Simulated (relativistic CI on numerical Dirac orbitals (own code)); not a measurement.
What each ingredient does to the levels of Cn CVII

Base calculation: Dirac-Coulomb-Breit CI, orbitals from a KLI potential per configuration, model QED, unscaled Slater integrals.

CI space (outside the closed core 1s2): 2s2 2p2, 2s 2p3, 2p4, 2s2 2p 3s, 2s2 2p 3p, 2s2 2p 3d, 2p3 3s, 2s 2p2 3s, 2p3 3p, 2p3 3d, 2s2 2p 4s, 2s 2p2 3p, 2s2 2p 4p, 2s2 3s2, 2s2 2p 4d, 2s2 2p 4f, 2s 2p2 3d, 2s2 3s 3p, 2s2 3s 3d, 2s2 2p 5s, 2s2 3p2, 2s2 2p 5p, 2s2 2p 5d, 2s2 2p 5f, 2s2 2p 5g, 2s2 3p 3d, 2s2 3d2, 2s 2p 3s2, 2s 2p2 4s, 2s 2p2 4p, 2s 2p 3s 3p, 2s 2p2 4d, 2s 2p2 4f, 2s 2p 3s 3d, 2s 2p 3p2, 2s 2p 3p 3d. Levels of other configurations are missing.

The lowest level and the first level of each name with at least 55 % of one term (blank where a level has no safe partner in the second run):

| Level | Base (eV) | Shift (eV) |
| --- | --- | --- |
| 2s2 2p2 3P_0 | 0.0 | 0.0 |
| 2s2 2p2 3P_1 | 11229.2 | -5.0 |
| 2s2 2p2 1D_2 | 11237.8 | -5.0 |
| 2s2 2p2 3P_2 | 22602.9 | +3.9 |
| 2s2 2p2 1S_0 | 22724.3 | +5.0 |
| 2s 2p3 3D°_3 | 23036.7 | -7.3 |
| 2s 2p3 3P°_0 | 23199.1 | -7.0 |
| 2s 2p3 1D°_2 | 23231.3 | -6.6 |
| 2s 2p3 3P°_1 | 23238.5 | -6.9 |
| 2p4 3P_2 | 23822.4 | -17.1 |
| 2p4 1S_0 | 23945.4 | -18.0 |
| 2s2 2p 3s 3P°_0 | 30504.9 | -2.6 |
| 2s2 2p 3s 3P°_1 | 30506.2 | -4.3 |
| 2s2 2p 3p 3D_1 | 30647.0 | -4.9 |

At this charge energies of transitions that change n are usually good to better than 1 %, and those within a shell (Δn = 0) to a few per cent.

(1) One thing was changed in a second run, which moved the levels as shown. Which?
A. one mean potential for all configurations
B. QED terms removed
C. configuration mixing switched off
D. Breit term removed

Results:

(1) C. Configuration mixing switched off. Without mixing, levels that were pushed by configurations of the same parity and J return to their single-configuration places.

LS names give the leading component of a level, which can be under half, so a name can repeat, a term be missing and a line seem to break the LS rules.

Time and hardware: of two timed runs behind this, the shorter took 1.8 s of wall time and the longer 1.9 s, on one thread (processor not recorded).
